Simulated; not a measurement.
`[AlH2][CH2]C[TeH]` + `O[SiH3]` → `[SiH3]OC[TeH]` + `[CH3][AlH2]`  (substitution at a C–C bond)

Program: an electronic-structure code. Geometries: PBE0-D4/def2-TZVP. ΔE: electronic, gas phase. CBS: MP2 limit from def2 TZ/QZ plus the TZ coupled-cluster correction, frozen cores. This one scheme is used for every species. Elements past krypton have def2 core potentials. For Te outer-core shells are correlated without core-valence functions, which leaves a few kJ/mol of doubt a bond. Each species was taken in one conformer, which may not be the lowest.

```tsv
species	CCSD(T)/CBS(def2) energy (Eh)
`[AlH2][CH2]C[TeH]`	-590.02964
`O[SiH3]`	-366.69042
`[SiH3]OC[TeH]`	-673.64614
`[CH3][AlH2]`	-283.05813
```

Q: Work out ΔE.

A: ΔE = (-673.64614) + (-283.05813) − (-590.02964) − (-366.69042) = 0.01579 Eh = +41.5 kJ/mol.

Largest T1 diagnostic among the species: 0.012.

In def2-TZVPP, CCSD(T) changes the Hartree–Fock value by +3.2 kJ/mol (the triples alone add −0.8 kJ/mol) and MP2 changes it by +9.5 kJ/mol. From PBE to PBE0 (25 % exact exchange), in def2-TZVPP and without D4, ΔE moves by +4.9 kJ/mol.

Wall-clock times of runs on species here (6 to 11 atoms): PBE0-D4/def2-TZVPP single point (4 runs), 1 to 3.3 s each; CCSD(T)/def2-TZVPP single point (4 runs), 5.5 s to 3.2 min each. They ran on 2 to 4 threads of Arm Neoverse V1 or Arm Neoverse V2 (where recorded). Some hosts were shared, so the times are rough. The program was a development build.
